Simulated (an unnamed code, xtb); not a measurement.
One start, two levels: CH6F2Si2 (intended: SMILES FC[Si@H](F)[SiH3]), all coordinates scaled by 1.20.

```xyz
11

F      0.0121    -0.1954     2.6875
C     -0.6726    -1.1428     1.5117
Si     0.4142    -0.8387    -0.4235
F      2.3643    -1.3235    -0.1879
Si     0.2147     1.7283    -1.1670
H     -1.9515    -0.8064     1.3594
H     -0.5898    -2.4223     1.8695
H     -0.3026    -1.8656    -1.6663
H      1.0686     1.9660    -2.6926
H     -1.4873     2.1469    -1.3689
H      0.9299     2.7535     0.0782
```
Charge 0, spin multiplicity 1.

With GFN2-xTB (xtb) the first stationary point (very flat minimum (lowest mode 16 cm⁻¹; its symmetry is not resolved)) lies 139.6 kcal/mol below the start; the intended bonds are there; point group C1.

Problem. What does PBE0/def2-TZVP, restricted in the unnamed code give from the same start?

Solution. The same connectivity: the first stationary point (minimum) lies 156.7 kcal/mol below the start; the intended bonds are there; point group C1.
Bonds (Å): F1–C2 1.390, C2–Si3 1.889, C2–H6 1.097, C2–H7 1.096, Si3–F4 1.607, Si3–Si5 2.345, Si3–H8 1.489, Si5–H9 1.487, Si5–H10 1.488, Si5–H11 1.485; angles (°): F1–C2–Si3 111.6, F1–C2–H6 108.3, F1–C2–H7 108.2, Si3–C2–H6 109.9, Si3–C2–H7 111.0, H6–C2–H7 107.6, C2–Si3–F4 109.1, C2–Si3–Si5 111.8, C2–Si3–H8 106.5, F4–Si3–Si5 109.4, F4–Si3–H8 107.3, Si5–Si3–H8 112.5, Si3–Si5–H9 109.8, Si3–Si5–H10 108.4 (the first ones only).  Bonds are judged by distance (1.2 times the sum of covalent radii, 1.32 for bridging hydrogen, 1.5 where pieces are held stiffly; atoms across a flat four-ring of two O, N, S or halogen bridges, and doubly bridged s-block atoms, are not joined).
